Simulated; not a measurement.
Calculated with an electronic-structure code (gas phase, PBE0-D4/def2-TZVP geometries, no zero-point term in ΔE). CCSD(T)/CBS adds triple-zeta CCSD(T) − MP2 to the extrapolated MP2 energy (def2 sets, frozen cores). This one scheme is used for every species. DFT in def2-TZVPP. Elements past krypton have def2 core potentials. For I outer-core shells are correlated without core-valence functions, which leaves a few kJ/mol of doubt a bond. Each species was taken in one conformer, which may not be the lowest.

`O=[CH][AlH][OH]` + HI → `[OH][AlH][I]` + `C=O`  (ligand exchange at the Al–C bond)

| species | CAM-B3LYP energy (Eh) |
| --- | --- |
| `O=[CH][AlH][OH]` | -432.83796 |
| HI | -298.31068 |
| `[OH][AlH][I]` | -616.70821 |
| `C=O` | -114.50461 |

**Question.** Work out ΔE.

**Answer.** ΔE = (-616.70821) + (-114.50461) − (-432.83796) − (-298.31068) = -0.06418 Eh = -40.3 kcal/mol. CCSD(T)/CBS gives -42.9 kcal/mol.

Largest T1 diagnostic among the species: 0.015.

From r2SCAN to r2SCAN0 (25 % exact exchange), in def2-TZVPP and without D4, ΔE moves by −1.4 kcal/mol. In def2-TZVPP, CCSD(T) changes the Hartree–Fock value by +4.0 kcal/mol (the triples alone add +0.3 kcal/mol) and MP2 changes it by +1.2 kcal/mol.

Wall-clock times of runs on species here (2 to 7 atoms): PBE0-D4/def2-TZVPP single point (4 runs), 0.35 to 2.3 s each; PBE0-D4/def2-TZVP vibrational analysis (4 runs), 3.6 to 73 s each. They ran on 2 threads of Arm Neoverse V1 or Intel Xeon Platinum 8375C (where recorded). Some hosts were shared with other jobs. The program was a development build.
